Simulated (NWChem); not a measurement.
System: CH5BCl2O; SMILES of its parts CO.ClBCl

Input file for NWChem:

```
start job
memory heap 200 mb stack 900 mb global 1100 mb
geometry units angstroms noautosym nocenter noautoz
  B      0.033668    -0.176412    -0.479907
  H     -0.205081     0.026404    -1.649683
  Cl     1.725166     0.255327     0.008742
  Cl    -0.597214    -1.782569     0.125676
  C     -1.040820     2.196980    -0.119731
  O     -0.914028     0.852326     0.349990
  H     -1.513488     2.220753    -1.112043
  H     -0.018980     2.588722    -0.180576
  H     -1.620424     2.772935     0.612558
  H     -1.761416     0.400742     0.493490
end
basis spherical
  * library def2-svp
end
dft
  xc b3lyp
  iterations 150
  mulliken
end
task dft energy
esp
  recalculate
  probe 0.07
  range 0.3
  factor 1.0
  spacing 0.02
end
task esp
```

Output (shortened):

```
             Northwest Computational Chemistry Package (NWChem) 7.3.0
             --------------------------------------------------------

                             Geometry "geometry" -> ""
                             -------------------------

 Output coordinates in angstroms (scale by  1.889725989 to convert to a.u.)

  No.       Tag          Charge          X              Y              Z
 ---- ---------------- ---------- -------------- -------------- --------------
    1 B                    5.0000     0.03366800    -0.17641200    -0.47990700
    2 H                    1.0000    -0.20508100     0.02640400    -1.64968300
    3 Cl                  17.0000     1.72516600     0.25532700     0.00874200
    4 Cl                  17.0000    -0.59721400    -1.78256900     0.12567600
    5 C                    6.0000    -1.04082000     2.19698000    -0.11973100
    6 O                    8.0000    -0.91402800     0.85232600     0.34999000
    7 H                    1.0000    -1.51348800     2.22075300    -1.11204300
    8 H                    1.0000    -0.01898000     2.58872200    -0.18057600
    9 H                    1.0000    -1.62042400     2.77293500     0.61255800
   10 H                    1.0000    -1.76141600     0.40074200     0.49349000

 Effective nuclear repulsion energy (a.u.)     277.2449950036

                                 NWChem DFT Module
                                 -----------------

 Summary of "ao basis" -> "ao basis" (spherical)
 ------------------------------------------------------------------------------
       Tag                 Description            Shells   Functions and Types
 ---------------- ------------------------------  ------  ---------------------
 B                          def2-svp                 6       14   3s2p1d
 H                          def2-svp                 3        5   2s1p
 Cl                         def2-svp                 8       18   4s3p1d
 C                          def2-svp                 6       14   3s2p1d
 O                          def2-svp                 6       14   3s2p1d

            General Information
            -------------------
          SCF calculation type: DFT
          Wavefunction type:  closed shell.
          No. of atoms     :    10
          No. of electrons :    58
           Alpha electrons :    29
            Beta electrons :    29
          Charge           :     0
          Spin multiplicity:     1
          Use of symmetry is: off; symmetry adaption is: off
          Maximum number of iterations: 150
          AO basis - number of functions:   103
                     number of shells:    49
          Convergence on energy requested:  1.00D-06
          Convergence on density requested:  1.00D-05
          Convergence on gradient requested:  5.00D-04

              XC Information
              --------------
                         B3LYP Method XC Potential
                     Hartree-Fock (Exact) Exchange  0.200
                        Slater Exchange Functional  0.800 local
                    Becke 1988 Exchange Functional  0.720 non-local
              Lee-Yang-Parr Correlation Functional  0.810
                  VWN I RPA Correlation Functional  0.190 local

             Grid Information
             ----------------
          Grid used for XC integration:  medium
          Radial quadrature: Mura-Knowles
          Angular quadrature: Lebedev.
          Tag              B.-S. Rad. Rad. Pts. Rad. Cut. Ang. Pts.
          ---              ---------- --------- --------- ---------
          B                   0.85       49          10.0       434
          H                   0.35       45          11.0       434
          Cl                  1.00       88          12.0       590
          C                   0.70       49          10.0       434
          O                   0.60       49           8.0       434
          Grid pruning is: on
          Number of quadrature shells:   548
          Spatial weights used:  Erf1

      Superposition of Atomic Density Guess
      -------------------------------------

 Sum of atomic energies:       -1057.96339250

      Non-variational initial energy
      ------------------------------

 Total energy =   -1059.952711
 1-e energy   =   -2010.196526
 2-e energy   =     672.998820
 HOMO         =      -0.364984
 LUMO         =       0.091246

     ---------------------------------------------
      Total Density - Mulliken Population Analysis
     ---------------------------------------------

    Atom       Charge   Shell Charges
 -----------   ------   -------------------------------------------------------
    1 B    5     4.46   1.99  0.82  0.09  1.10  0.34  0.12
    2 H    1     1.14   0.74  0.38  0.01
    3 Cl  17    17.38   2.00  1.99  1.23  0.71  5.94  2.19  3.31  0.01
    4 Cl  17    17.39   2.00  1.99  1.23  0.71  5.94  2.19  3.32  0.01
    5 C    6     5.86   1.99  0.92  0.22  1.83  0.86  0.04
    6 O    8     8.38   1.99  1.07  0.60  2.91  1.80  0.01
    7 H    1     0.92   0.69  0.21  0.02
    8 H    1     0.92   0.69  0.21  0.02
    9 H    1     0.91   0.68  0.21  0.02
   10 H    1     0.65   0.52  0.08  0.06

   convergence    iter        energy       DeltaE   RMS-Dens  Diis-err
 ---------------- ----- ----------------- --------- --------- ---------
 d= 0,ls=0.0,diis     1  -1061.2226388331 -1.34D+03  1.12D-02  6.36D-01
 d= 0,ls=0.0,diis     2  -1061.2410373695 -1.84D-02  6.68D-03  4.22D-01
 d= 0,ls=0.0,diis     3  -1061.2940712764 -5.30D-02  1.83D-03  4.69D-02
 d= 0,ls=0.0,diis     4  -1061.3004035019 -6.33D-03  3.04D-04  2.51D-03
 d= 0,ls=0.0,diis     5  -1061.3006371442 -2.34D-04  8.61D-05  2.58D-04
  Resetting Diis
 d= 0,ls=0.0,diis     6  -1061.3006600183 -2.29D-05  2.31D-05  1.02D-05
 d= 0,ls=0.0,diis     7  -1061.3006609979 -9.80D-07  1.48D-05  1.25D-06
 d= 0,ls=0.0,diis     8  -1061.3006609299  6.80D-08  8.06D-06  1.88D-06

         Total DFT energy =    -1061.300660929922
      One electron energy =    -2014.043798885649
           Coulomb energy =      752.018274814104
    Exchange-Corr. energy =      -76.520131861971
 Nuclear repulsion energy =      277.244995003594

 Numeric. integr. density =       58.000002159793

                       DFT Final Molecular Orbital Analysis
                       ------------------------------------

 Vector   27  Occ=2.000000D+00  E=-2.894344D-01
              MO Center=  7.3D-01, -5.6D-01,  3.8D-02, r^2= 3.4D+00
   Bfn.  Coefficient  Atom+Function         Bfn.  Coefficient  Atom+Function
  ----- ------------  ---------------      ----- ------------  ---------------
    50      0.373278   4 Cl pz               32     -0.335669   3 Cl pz
    31     -0.292617   3 Cl py               47      0.277790   4 Cl pz
    29     -0.252155   3 Cl pz               30      0.220791   3 Cl px
    28     -0.215131   3 Cl py               49      0.164243   4 Cl py
    44      0.161434   4 Cl pz               27      0.152598   3 Cl px

 Vector   28  Occ=2.000000D+00  E=-2.775177D-01
              MO Center=  2.4D-01, -9.4D-01,  1.9D-02, r^2= 3.5D+00
   Bfn.  Coefficient  Atom+Function         Bfn.  Coefficient  Atom+Function
  ----- ------------  ---------------      ----- ------------  ---------------
    48      0.409531   4 Cl px               31      0.384585   3 Cl py
    45      0.306001   4 Cl px               50      0.299810   4 Cl pz
    28      0.290324   3 Cl py               47      0.229121   4 Cl pz
    42      0.177162   4 Cl px               25      0.168035   3 Cl py
    44      0.132186   4 Cl pz               16      0.107336   2 H  s

 Vector   29  Occ=2.000000D+00  E=-2.720134D-01
              MO Center=  8.7D-01, -1.3D-01, -2.6D-01, r^2= 3.1D+00
   Bfn.  Coefficient  Atom+Function         Bfn.  Coefficient  Atom+Function
  ----- ------------  ---------------      ----- ------------  ---------------
    32      0.467391   3 Cl pz               29      0.355574   3 Cl pz
    16      0.277955   2 H  s                50      0.260942   4 Cl pz
    15      0.239377   2 H  s                26      0.205231   3 Cl pz
    47      0.197332   4 Cl pz               31     -0.188948   3 Cl py
     6      0.165049   1 B  pz               28     -0.140761   3 Cl py

 Vector   30  Occ=0.000000D+00  E= 6.769583D-03
              MO Center= -1.8D+00,  8.6D-01,  3.8D-01, r^2= 3.5D+00
   Bfn.  Coefficient  Atom+Function         Bfn.  Coefficient  Atom+Function
  ----- ------------  ---------------      ----- ------------  ---------------
   100      1.105134  10 H  s                58     -0.792302   5 C  s
    72     -0.788615   6 O  s                95      0.620341   9 H  s
    85      0.429150   7 H  s                63     -0.426130   5 C  py
    76      0.296889   6 O  px               73      0.207489   6 O  px
    90      0.205209   8 H  s                99      0.204150  10 H  s

 Vector   31  Occ=0.000000D+00  E= 5.538260D-02
              MO Center= -1.3D+00,  2.5D+00, -1.8D-01, r^2= 4.6D+00
   Bfn.  Coefficient  Atom+Function         Bfn.  Coefficient  Atom+Function
  ----- ------------  ---------------      ----- ------------  ---------------
    58      2.449803   5 C  s                95     -1.258714   9 H  s
    85     -1.133387   7 H  s                90     -0.870966   8 H  s
    72     -0.660477   6 O  s               100      0.356549  10 H  s
    57      0.322760   5 C  s                77     -0.182535   6 O  py
    56     -0.161066   5 C  s                76      0.138491   6 O  px

 Vector   32  Occ=0.000000D+00  E= 8.126199D-02
              MO Center= -1.1D+00,  1.6D+00, -3.5D-01, r^2= 5.4D+00
   Bfn.  Coefficient  Atom+Function         Bfn.  Coefficient  Atom+Function
  ----- ------------  ---------------      ----- ------------  ---------------
    85      1.224547   7 H  s                95     -1.134906   9 H  s
    64      0.981963   5 C  pz                7     -0.590331   1 B  px
   100     -0.551350  10 H  s                90      0.380191   8 H  s
    61      0.338379   5 C  pz               72     -0.307033   6 O  s
    23      0.270741   3 Cl s                 9      0.261919   1 B  pz

     ---------------------------------------------
      Total Density - Mulliken Population Analysis
     ---------------------------------------------

    Atom       Charge   Shell Charges
 -----------   ------   -------------------------------------------------------
    1 B    5     4.88   1.99  0.80  0.01  1.54  0.41  0.13
    2 H    1     1.11   0.75  0.35  0.01
    3 Cl  17    17.17   2.00  1.98  1.26  0.67  5.93  2.18  3.13  0.02
    4 Cl  17    17.19   2.00  1.98  1.26  0.68  5.93  2.17  3.15  0.02
    5 C    6     5.84   1.98  0.91  0.12  2.07  0.70  0.05
    6 O    8     8.18   1.99  1.09  0.59  2.93  1.58  0.01
    7 H    1     0.95   0.74  0.18  0.02
    8 H    1     0.93   0.73  0.17  0.02
    9 H    1     0.95   0.74  0.18  0.02
   10 H    1     0.79   0.66  0.07  0.07

     -------------------------------------------
      Total Density - Lowdin Population Analysis
     -------------------------------------------

    Atom       Charge   Shell Charges
 -----------   ------   -------------------------------------------------------
    1 B    5     5.48   1.96  0.55  0.29  1.44  0.89  0.34
    2 H    1     1.08   0.67  0.37  0.03
    3 Cl  17    16.94   2.00  1.95  1.02  0.75  5.82  2.28  3.09  0.02
    4 Cl  17    16.95   2.00  1.95  1.03  0.75  5.82  2.28  3.09  0.02
    5 C    6     5.89   1.96  0.58  0.30  1.84  1.09  0.11
    6 O    8     7.89   1.97  0.86  0.52  2.73  1.78  0.03
    7 H    1     0.97   0.64  0.26  0.07
    8 H    1     0.96   0.64  0.25  0.07
    9 H    1     0.97   0.65  0.26  0.06
   10 H    1     0.88   0.54  0.17  0.18

     Multipole analysis of the density
     ---------------------------------

     L   x y z        total         alpha         beta         nuclear
     -   - - -        -----         -----         ----         -------
     0   0 0 0     -0.000000    -29.000000    -29.000000     58.000000

     1   1 0 0     -1.589253     -1.424842     -1.424842      1.260430
     1   0 1 0      1.661751     -0.269767     -0.269767      2.201285
     1   0 0 1      0.186179     -0.030547     -0.030547      0.247273

     2   2 0 0    -30.603883   -154.411263   -154.411263    278.218644
     2   1 1 0     -3.580482      3.585877      3.585877    -10.752236
     2   1 0 1     -0.755194      4.530610      4.530610     -9.816415
     2   0 2 0    -30.030378   -210.598712   -210.598712    391.167046
     2   0 1 1     -0.165025      6.386960      6.386960    -12.938944
     2   0 0 2    -33.828122    -29.585584    -29.585584     25.343046

                     NWChem Electrostatic Potential Fit Module
                     -----------------------------------------

 Atom parameters

 Number of atoms is                                   10
 Number of basis functions is                        103

 Grid parameters

 Maximum number of grid points is                  39004
 Number of grid points is                          39003
 Grid range                                     0.300000 nm
 Grid spacing                                   0.020000 nm
 Probe radius                                   0.070000 nm
 Atom radius factor                             1.000000

 Atomic radii

    1    0.100000
    5    0.158000
    6    0.147000
    8    0.136000
   17    0.169000
 FASTESP  F
  using M.O. file = ./job.movecs

    Atom              Coordinates                           Charge

                                                  ESP

    1 B     0.003367   -0.017641   -0.047991    0.289721
    2 H    -0.020508    0.002640   -0.164968   -0.130295
    3 Cl    0.172517    0.025533    0.000874   -0.238163
    4 Cl   -0.059721   -0.178257    0.012568   -0.264898
    5 C    -0.104082    0.219698   -0.011973    0.195572
    6 O    -0.091403    0.085233    0.034999   -0.322277
    7 H    -0.151349    0.222075   -0.111204    0.022742
    8 H    -0.001898    0.258872   -0.018058    0.051079
    9 H    -0.162042    0.277294    0.061256    0.025030
   10 H    -0.176142    0.040074    0.049349    0.371489
                                            ------------
                                               -0.000000

 Dipole moment                                  2.367659

 Quadrupole moment Qxx                         -2.587246
                   Qyy                          2.071254
                   Qzz                          0.515992

 RMS deviation kJ/mol                           0.067065

 RRMS %                                        16.989030
```

Level: B3LYP/def2-SVP. All runs use the structure optimised with PBE0/def2-SVP.
